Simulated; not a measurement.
H6Al2O2, singlet, at a GFN2-xTB geometry (such geometries of metal compounds can be far from the true shape), atoms displaced at random by about 0.05 Å a coordinate; the program with HF/STO-3G.

Here is a job for the program.
Input:
```yaml
crystal:
  periodic: [false, false, false]
  atoms:
    - {symbol: Al, position_ang: [1.44718059, 0.06702865, 0.00329737]}
    - {symbol: Al, position_ang: [-1.43390168, -0.13521007, 0.03501760]}
    - {symbol: O, position_ang: [-0.14014402, 1.23520759, 0.02152630]}
    - {symbol: H, position_ang: [-0.25193051, 2.18841155, 0.02358988]}
    - {symbol: H, position_ang: [2.00479891, 0.32079246, 1.34657898]}
    - {symbol: H, position_ang: [2.12822148, 0.19088823, -1.41960085]}
    - {symbol: O, position_ang: [0.08637033, -1.17362978, 0.07587736]}
    - {symbol: H, position_ang: [0.32599179, -2.15645083, -0.09764485]}
    - {symbol: H, position_ang: [-2.04096258, -0.31369435, 1.41468408]}
    - {symbol: H, position_ang: [-2.04801262, -0.07838049, -1.45602201]}
basis:
  gaussian:
    orbitals: STO-3G
hamiltonian:
  xc: hf
relax: {max_displacement: 0.02}
```

Output, abridged:

```
Functional definition: HF
458 factors; integrals over basis functions are off by at most 1.9e-5 eV
mean field evaluation 1: about -17123.2960 eV, gradient 2.7e1 eV
mean field evaluation 2: about -17123.3515 eV, gradient 2.7e1 eV
mean field evaluation 4: about -17125.9772 eV, gradient 1.4e0 eV
mean field evaluation 8: about -17125.9857 eV, gradient 7.6e-6 eV
mean field -17125.98571576 eV, -629.3683666441 hartree, gradient 2.7e-5 eV, S^2 0.000000; 0 other end points of the search recorded, 0 dependent functions left out
the calculation of the forces begins
reference -17125.98571576 eV, -629.3683666441 hartree; 24, 24 occupied and 10, 10 virtual orbitals, 458 factors
relax step   1: F+E_penalty+E_count = -17125.98571576 eV  Δ(F+E_penalty+E_count) = +0.000e0 eV  max|allowed force component| = 5.294e0 eV/Å  Δτ_max = 0.0000 Å  (26 SCF iters, accepted)
these checks for a lower state are left out or cut short: starts, cluster_reference, orbital_swaps, neighbouring_geometries, increment
458 factors; integrals over basis functions are off by at most 1.9e-5 eV
mean field evaluation 16: about -17126.3125 eV, gradient 2.3e-5 eV
mean field -17126.31253526 eV, -629.3803770394 hartree, gradient 2.3e-5 eV, S^2 0.000000; 0 other end points of the search recorded, 0 dependent functions left out
the calculation of the forces begins
reference -17126.31253526 eV, -629.3803770394 hartree; 24, 24 occupied and 10, 10 virtual orbitals, 458 factors
relax step   2: F+E_penalty+E_count = -17126.31253526 eV  Δ(F+E_penalty+E_count) = -3.268e-1 eV  max|allowed force component| = 3.540e0 eV/Å  Δτ_max = 0.0195 Å  (22 SCF iters, accepted)
these checks for a lower state are left out or cut short: starts, cluster_reference, orbital_swaps, neighbouring_geometries, increment
458 factors; integrals over basis functions are off by at most 1.8e-5 eV
mean field -17126.57315510 eV, -629.3899546418 hartree, gradient 2.1e-5 eV, S^2 0.000000; 0 other end points of the search recorded, 0 dependent functions left out
the calculation of the forces begins
reference -17126.57315510 eV, -629.3899546418 hartree; 24, 24 occupied and 10, 10 virtual orbitals, 458 factors
relax step   3: F+E_penalty+E_count = -17126.57315510 eV  Δ(F+E_penalty+E_count) = -2.606e-1 eV  max|allowed force component| = 2.357e0 eV/Å  Δτ_max = 0.0195 Å  (22 SCF iters, accepted)
these checks for a lower state are left out or cut short: starts, cluster_reference, orbital_swaps, neighbouring_geometries, increment
458 factors; integrals over basis functions are off by at most 1.8e-5 eV
mean field -17126.79491738 eV, -629.3981042550 hartree, gradient 1.9e-5 eV, S^2 0.000000; 0 other end points of the search recorded, 0 dependent functions left out
the calculation of the forces begins
reference -17126.79491738 eV, -629.3981042550 hartree; 24, 24 occupied and 10, 10 virtual orbitals, 458 factors
relax step   4: F+E_penalty+E_count = -17126.79491738 eV  Δ(F+E_penalty+E_count) = -2.218e-1 eV  max|allowed force component| = 1.874e0 eV/Å  Δτ_max = 0.0195 Å  (22 SCF iters, accepted)
these checks for a lower state are left out or cut short: starts, cluster_reference, orbital_swaps, neighbouring_geometries, increment
458 factors; integrals over basis functions are off by at most 1.8e-5 eV
mean field evaluation 32: about -17126.9294 eV, gradient 3.9e-3 eV
mean field -17126.98747808 eV, -629.4051807305 hartree, gradient 1.7e-5 eV, S^2 0.000000; 0 other end points of the search recorded, 0 dependent functions left out
the calculation of the forces begins
reference -17126.98747808 eV, -629.4051807305 hartree; 24, 24 occupied and 10, 10 virtual orbitals, 458 factors
relax step   5: F+E_penalty+E_count = -17126.98747808 eV  Δ(F+E_penalty+E_count) = -1.926e-1 eV  max|allowed force component| = 1.518e0 eV/Å  Δτ_max = 0.0195 Å  (22 SCF iters, accepted)
these checks for a lower state are left out or cut short: starts, cluster_reference, orbital_swaps, neighbouring_geometries, increment
458 factors; integrals over basis functions are off by at most 1.8e-5 eV
mean field -17127.13716929 eV, -629.4106817807 hartree, gradient 1.4e-5 eV, S^2 0.000000; 0 other end points of the search recorded, 0 dependent functions left out
the calculation of the forces begins
reference -17127.13716929 eV, -629.4106817807 hartree; 24, 24 occupied and 10, 10 virtual orbitals, 458 factors
relax step   6: F+E_penalty+E_count = -17127.13716929 eV  Δ(F+E_penalty+E_count) = -1.497e-1 eV  max|allowed force component| = 1.174e0 eV/Å  Δτ_max = 0.0195 Å  (22 SCF iters, accepted)
these checks for a lower state are left out or cut short: starts, cluster_reference, orbital_swaps, neighbouring_geometries, increment
458 factors; integrals over basis functions are off by at most 1.7e-5 eV
mean field -17127.24698022 eV, -629.4147172581 hartree, gradient 8.9e-5 eV, S^2 0.000000; 0 other end points of the search recorded, 0 dependent functions left out
the calculation of the forces begins
reference -17127.24698022 eV, -629.4147172581 hartree; 24, 24 occupied and 10, 10 virtual orbitals, 458 factors
relax step   7: F+E_penalty+E_count = -17127.24698022 eV  Δ(F+E_penalty+E_count) = -1.098e-1 eV  max|allowed force component| = 8.427e-1 eV/Å  Δτ_max = 0.0195 Å  (19 SCF iters, accepted)
these checks for a lower state are left out or cut short: starts, cluster_reference, orbital_swaps, neighbouring_geometries, increment
458 factors; integrals over basis functions are off by at most 1.7e-5 eV
mean field -17127.31978896 eV, -629.4173929301 hartree, gradient 8.5e-5 eV, S^2 0.000000; 0 other end points of the search recorded, 0 dependent functions left out
the calculation of the forces begins
reference -17127.31978896 eV, -629.4173929301 hartree; 24, 24 occupied and 10, 10 virtual orbitals, 458 factors
relax step   8: F+E_penalty+E_count = -17127.31978896 eV  Δ(F+E_penalty+E_count) = -7.281e-2 eV  max|allowed force component| = 5.312e-1 eV/Å  Δτ_max = 0.0197 Å  (20 SCF iters, accepted)
[...]
relax step  16: F+E_penalty+E_count = -17127.40924240 eV  Δ(F+E_penalty+E_count) = -2.935e-3 eV  max|allowed force component| = 1.035e-1 eV/Å  Δτ_max = 0.0200 Å  (20 SCF iters, accepted)
relax step  17: F+E_penalty+E_count = -17127.41238610 eV  Δ(F+E_penalty+E_count) = -3.144e-3 eV  max|allowed force component| = 9.993e-2 eV/Å  Δτ_max = 0.0195 Å  (20 SCF iters, accepted)
relax step  18: F+E_penalty+E_count = -17127.41574350 eV  Δ(F+E_penalty+E_count) = -3.357e-3 eV  max|allowed force component| = 1.077e-1 eV/Å  Δτ_max = 0.0195 Å  (20 SCF iters, accepted)
relax step  19: F+E_penalty+E_count = -17127.41951702 eV  Δ(F+E_penalty+E_count) = -3.774e-3 eV  max|allowed force component| = 1.787e-1 eV/Å  Δτ_max = 0.0200 Å  (21 SCF iters, accepted)
relax step  20: F+E_penalty+E_count = -17127.42382661 eV  Δ(F+E_penalty+E_count) = -4.310e-3 eV  max|allowed force component| = 2.352e-1 eV/Å  Δτ_max = 0.0200 Å  (21 SCF iters, accepted)
relax step  21: F+E_penalty+E_count = -17127.42850616 eV  Δ(F+E_penalty+E_count) = -4.680e-3 eV  max|allowed force component| = 1.924e-1 eV/Å  Δτ_max = 0.0195 Å  (22 SCF iters, accepted)
relax step  22: F+E_penalty+E_count = -17127.43423656 eV  Δ(F+E_penalty+E_count) = -5.730e-3 eV  max|allowed force component| = 9.271e-2 eV/Å  Δτ_max = 0.0195 Å  (21 SCF iters, accepted)
relax step  23: F+E_penalty+E_count = -17127.43940839 eV  Δ(F+E_penalty+E_count) = -5.172e-3 eV  max|allowed force component| = 6.763e-2 eV/Å  Δτ_max = 0.0195 Å  (21 SCF iters, accepted)
relax step  24: F+E_penalty+E_count = -17127.44408316 eV  Δ(F+E_penalty+E_count) = -4.675e-3 eV  max|allowed force component| = 6.974e-2 eV/Å  Δτ_max = 0.0195 Å  (21 SCF iters, accepted)
relax step  25: F+E_penalty+E_count = -17127.44872564 eV  Δ(F+E_penalty+E_count) = -4.642e-3 eV  max|allowed force component| = 7.068e-2 eV/Å  Δτ_max = 0.0199 Å  (21 SCF iters, accepted)
relax step  26: F+E_penalty+E_count = -17127.45274963 eV  Δ(F+E_penalty+E_count) = -4.024e-3 eV  max|allowed force component| = 7.032e-2 eV/Å  Δτ_max = 0.0195 Å  (22 SCF iters, accepted)
relax step  27: F+E_penalty+E_count = -17127.45684604 eV  Δ(F+E_penalty+E_count) = -4.096e-3 eV  max|allowed force component| = 6.213e-2 eV/Å  Δτ_max = 0.0195 Å  (23 SCF iters, accepted)
relax step  28: F+E_penalty+E_count = -17127.46045921 eV  Δ(F+E_penalty+E_count) = -3.613e-3 eV  max|allowed force component| = 6.360e-2 eV/Å  Δτ_max = 0.0200 Å  (22 SCF iters, accepted)
relax step  29: F+E_penalty+E_count = -17127.46370030 eV  Δ(F+E_penalty+E_count) = -3.241e-3 eV  max|allowed force component| = 6.447e-2 eV/Å  Δτ_max = 0.0194 Å  (23 SCF iters, accepted)
[...]
these checks for a lower state are left out or cut short: starts, cluster_reference, orbital_swaps, neighbouring_geometries, increment
458 factors; integrals over basis functions are off by at most 2.1e-5 eV
mean field evaluation 192: about -17127.4028 eV, gradient 7.2e-1 eV
mean field -17127.46644681 eV, -629.4227825066 hartree, gradient 8.7e-6 eV, S^2 0.000000; 0 other end points of the search recorded, 0 dependent functions left out
the calculation of the forces begins
reference -17127.46644681 eV, -629.4227825066 hartree; 24, 24 occupied and 10, 10 virtual orbitals, 458 factors
relax step  30: F+E_penalty+E_count = -17127.46644681 eV  Δ(F+E_penalty+E_count) = -2.747e-3 eV  max|allowed force component| = 5.952e-2 eV/Å  Δτ_max = 0.0194 Å  (22 SCF iters, accepted)
these checks for a lower state are left out or cut short: starts, cluster_reference, orbital_swaps, neighbouring_geometries, increment
458 factors; integrals over basis functions are off by at most 2.2e-5 eV
mean field -17127.46876009 eV, -629.4228675179 hartree, gradient 8.9e-6 eV, S^2 0.000000; 0 other end points of the search recorded, 0 dependent functions left out
the calculation of the forces begins
reference -17127.46876009 eV, -629.4228675179 hartree; 24, 24 occupied and 10, 10 virtual orbitals, 458 factors
relax step  31: F+E_penalty+E_count = -17127.46876009 eV  Δ(F+E_penalty+E_count) = -2.313e-3 eV  max|allowed force component| = 5.148e-2 eV/Å  Δτ_max = 0.0194 Å  (23 SCF iters, accepted)
these checks for a lower state are left out or cut short: starts, cluster_reference, orbital_swaps, neighbouring_geometries, increment
458 factors; integrals over basis functions are off by at most 2.3e-5 eV
mean field -17127.47054854 eV, -629.4229332422 hartree, gradient 1.0e-5 eV, S^2 0.000000; 0 other end points of the search recorded, 0 dependent functions left out
the calculation of the forces begins
reference -17127.47054854 eV, -629.4229332422 hartree; 24, 24 occupied and 10, 10 virtual orbitals, 458 factors
relax step  32: F+E_penalty+E_count = -17127.47054854 eV  Δ(F+E_penalty+E_count) = -1.788e-3 eV  max|allowed force component| = 4.561e-2 eV/Å  Δτ_max = 0.0200 Å  (21 SCF iters, accepted)
these checks for a lower state are left out or cut short: starts, cluster_reference, orbital_swaps, neighbouring_geometries, increment
458 factors; integrals over basis functions are off by at most 2.4e-5 eV
mean field -17127.47187361 eV, -629.4229819379 hartree, gradient 1.0e-5 eV, S^2 0.000000; 0 other end points of the search recorded, 0 dependent functions left out
the calculation of the forces begins
reference -17127.47187361 eV, -629.4229819379 hartree; 24, 24 occupied and 10, 10 virtual orbitals, 458 factors
relax step  33: F+E_penalty+E_count = -17127.47187361 eV  Δ(F+E_penalty+E_count) = -1.325e-3 eV  max|allowed force component| = 3.242e-2 eV/Å  Δτ_max = 0.0198 Å  (22 SCF iters, accepted)
these checks for a lower state are left out or cut short: starts, cluster_reference, orbital_swaps, neighbouring_geometries, increment
458 factors; integrals over basis functions are off by at most 2.5e-5 eV
mean field evaluation 224: about -17127.4726 eV, gradient 1.6e-4 eV
mean field -17127.47258169 eV, -629.4230079592 hartree, gradient 9.8e-6 eV, S^2 0.000000; 0 other end points of the search recorded, 0 dependent functions left out
the calculation of the forces begins
reference -17127.47258169 eV, -629.4230079592 hartree; 24, 24 occupied and 10, 10 virtual orbitals, 458 factors
relax step  34: F+E_penalty+E_count = -17127.47258169 eV  Δ(F+E_penalty+E_count) = -7.081e-4 eV  max|allowed force component| = 1.778e-2 eV/Å  Δτ_max = 0.0200 Å  (22 SCF iters, accepted)
these checks for a lower state are left out or cut short: starts, cluster_reference, orbital_swaps, neighbouring_geometries, increment
458 factors; integrals over basis functions are off by at most 2.5e-5 eV
mean field -17127.47277759 eV, -629.4230151583 hartree, gradient 8.9e-6 eV, S^2 0.000000; 0 other end points of the search recorded, 0 dependent functions left out
the calculation of the forces begins
reference -17127.47277759 eV, -629.4230151583 hartree; 24, 24 occupied and 10, 10 virtual orbitals, 458 factors
relax step  35: F+E_penalty+E_count = -17127.47277759 eV  Δ(F+E_penalty+E_count) = -1.959e-4 eV  max|allowed force component| = 1.259e-3 eV/Å  Δτ_max = 0.0159 Å  (21 SCF iters, accepted)
458 factors; integrals over basis functions are off by at most 2.5e-5 eV
mean field -17127.47277759 eV, -629.4230151583 hartree, gradient 8.6e-6 eV, S^2 0.000000; 1 other end points of the search recorded, 0 dependent functions left out
the calculation of the forces begins
reference -17127.47277759 eV, -629.4230151583 hartree; 24, 24 occupied and 10, 10 virtual orbitals, 458 factors
Total energy: -17127.47277759 eV, -629.4230151583 hartree
Atom 0 at     1.358269     0.163712    -0.001679 Å, force     0.000034    -0.000097    -0.000326 eV/Å
Atom 1 at    -1.342714    -0.135019    -0.007774 Å, force    -0.000015    -0.000172    -0.000262 eV/Å
Atom 2 at    -0.118632     1.160045    -0.140201 Å, force    -0.000069     0.000334     0.000246 eV/Å
Atom 3 at    -0.210544     1.980549     0.374465 Å, force     0.000101    -0.000929     0.001259 eV/Å
Atom 4 at     2.033740     0.441492     1.278093 Å, force    -0.000121     0.000750    -0.000282 eV/Å
Atom 5 at     2.086385     0.041211    -1.276847 Å, force    -0.000061    -0.000558    -0.000160 eV/Å
Atom 6 at     0.134232    -1.131722     0.128346 Å, force     0.000066     0.000023    -0.000037 eV/Å
Atom 7 at     0.225919    -1.950049    -0.389853 Å, force    -0.000085     0.000351    -0.000010 eV/Å
Atom 8 at    -2.068235    -0.012195     1.268848 Å, force    -0.000095     0.000785    -0.000230 eV/Å
Atom 9 at    -2.020807    -0.413061    -1.286093 Å, force     0.000245    -0.000488    -0.000197 eV/Å
Dipole moment:    -0.000079     0.000822    -0.001366 e Å
```
